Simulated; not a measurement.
Species: Mo IV. Configuration: [Kr] 4d3. Calculated with a radial shooting solver on a logarithmic mesh with Libxc functionals: Dirac Kohn-Sham, revPBE, spin-unpolarised, spherical densities, point nucleus; open shells are shared between the two j in proportion to 2j + 1.

Radial electron density D(r) = 4 pi r^2 rho(r):

```
   r/bohr * D(r) (the largest magnitude, 65.1, reaches the edge; | marks zero)
  0.00212 |  *
 0.002806 |   *
 0.003742 |      *
 0.004991 |          *
 0.006657 |               *
 0.008878 |                      *
  0.01175 |                              *
  0.01567 |                                      *
   0.0209 |                                           *
  0.02787 |                                            *
  0.03717 |                                        *
  0.04958 |                                     *
   0.0656 |                                         *
   0.0875 |                                                   *
   0.1167 |                                                      *
   0.1557 |                                            *
   0.2076 |                                  *
   0.2747 |                                     *
   0.3664 |                                         *
   0.4886 |                           *
   0.6517 |            *
   0.8692 |         *
     1.15 |        *
    1.534 |    *
    2.046 | *
    2.729 *
     3.64 *
    4.816 *
```

D(r) has 4 maxima, at r = 0.0247, 0.109, 0.341, 0.980 bohr, and minima at 0.0500, 0.220, 0.849 bohr, inside which lie 2.06, 11.09, 29.33 electrons.

Cost: the calculation behind this took 0.14 s of wall time on one thread (processor not recorded).
